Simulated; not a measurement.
**Match the barriers**

Saddle point of C$_{2}$H$_{7}$AlO$_{2}$, singlet (C₂H₇AlO₂ ([CH3][CH2][Al]([OH])[OH]) → AlH₃O₂ ([OH][AlH][OH]) + C₂H₄ (C=C); bonds formed: Al1–H4; bonds broken: Al1–C2, C3–H4), PBE0-D4/def2-TZVP structure:

| atom | x (Å) | y (Å) | z (Å) |
| --- | --- | --- | --- |
| Al1 | -0.2057 | -0.6810 | 0.3868 |
| C2 | -0.1996 | 1.3051 | -0.3306 |
| C3 | 0.9640 | 0.7571 | -0.8719 |
| H4 | 1.2264 | -0.8924 | -0.4463 |
| O5 | 0.1763 | -0.7800 | 2.0492 |
| O6 | -1.5469 | -1.4241 | -0.3716 |
| H7 | -1.0879 | 1.3802 | -0.9463 |
| H8 | -0.1261 | 1.9378 | 0.5457 |
| H9 | 1.9327 | 0.9736 | -0.4369 |
| H10 | 0.9938 | 0.4362 | -1.9066 |
| H11 | -0.4899 | -0.6373 | 2.7186 |
| H12 | -1.6371 | -2.3749 | -0.3900 |

Basis: def2-TZVPP, with def2-QZVPP for the basis limit; cores frozen in the correlated methods. Extrapolation: Hartree–Fock as exp(−7.88 √X), correlation as X^−2.97. Four methods, as single points on the PBE0-D4 structures, gave these electronic barriers from the start structure: 165.4, 183.4, 201.0, 213.5 kJ/mol.

(1) The methods were, in alphabetical order, HF, MP2, PBE0-D4, SPW92. Which gave which? (A judgement: the text doesn't fix the answer.)

No T1 diagnostic of these runs exceeds 0.015.

Answers

(1) By the calculation: SPW92 165.4; PBE0-D4 183.4; MP2 201.0; HF 213.5 kJ/mol. For comparison, CCSD(T) at an estimated basis limit (MP2 extrapolated from triple and quadruple zeta, plus CCSD(T) − MP2 in triple zeta) gives 193.6 kJ/mol.

Such eliminations are a main way in which metal alkyl precursors decompose in metal-organic vapour deposition.

Labels in which every atom is bracketed show which atoms are joined, not bond orders.

For scale, one of the runs: CCSD(T)/def2-TZVPP, 264 basis functions, launched by `dft run in.yaml --threads 8 --pin off --events-out ev --progress --plain --max-ram 19148MiB`. The run took 100 s on 8 CPU threads of an Arm Neoverse V1 (shared host), with 6.6 GiB of host memory at its peak.
